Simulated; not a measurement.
Computed with an electronic-structure code on PBE0-D4/def2-TZVP structures; ΔE is electronic, products minus reactants. CCSD(T)/CBS is the MP2 limit (def2-TZVPP, def2-QZVPP) plus CCSD(T) − MP2 in def2-TZVPP, frozen cores. DFT in def2-TZVPP. B3LYP here is the variant with VWN-RPA as its local correlation; programs differ in this. Each species was taken in one conformer, which may not be the lowest.

Consider the redistribution: `FBO[SiH2][SiH3]` + `CBCl` → `FBBCl` + `CO[SiH2][SiH3]`.

```tsv
level	ΔE (eV)	difference from CCSD(T)/CBS
PBE-D4	2.91	-0.10
r2SCAN-D4	3.07	0.06
PBE0-D4	2.97	-0.04
B3LYP-D4	2.97	-0.04
ωB97X-V	2.94	-0.07
ωB97M-V	3.05	0.04
B2PLYP	3.01	0.00
PBE	2.89	-0.12
r2SCAN	3.06	0.05
PBE0	2.95	-0.06
B3LYP	2.94	-0.07
HF/def2-TZVPP	2.98	-0.03
MP2/def2-TZVPP	3.10	0.09
SCS-MP2/def2-TZVPP	3.01	0.00
CCSD/def2-TZVPP	2.99	-0.02
CCSD(T)/def2-TZVPP	2.99	-0.02
HF/def2-QZVPP	2.98	-0.03
MP2/def2-QZVPP	3.11	0.10
SCS-MP2/def2-QZVPP	3.02	0.01
HF/CBS(def2)	2.98	-0.03
MP2/CBS(def2)	3.12	0.11
CCSD/CBS(def2)	3.00	-0.01
CCSD(T)/CBS	3.01	0
```

Largest T1 diagnostic among the species: 0.014.

From PBE to PBE0 (25 % exact exchange), in def2-TZVPP and without D4, ΔE moves by +0.06 eV.

CCSD(T)/CBS has its own doubt, a few kJ/mol and more with outer-core shells, so smaller differences from it don't rank the levels.

Wall times of runs on species here (6 to 12 atoms): PBE-D4/def2-TZVPP single point (4 runs), 0.7 to 3 s each; PBE0-D4/def2-TZVP vibrational analysis (3 runs), 21 s to 2.9 min each. They ran on 2 to 4 threads of AMD EPYC 9B45 or Arm Neoverse V1 (where recorded). Some hosts were shared, and the program was a development build.
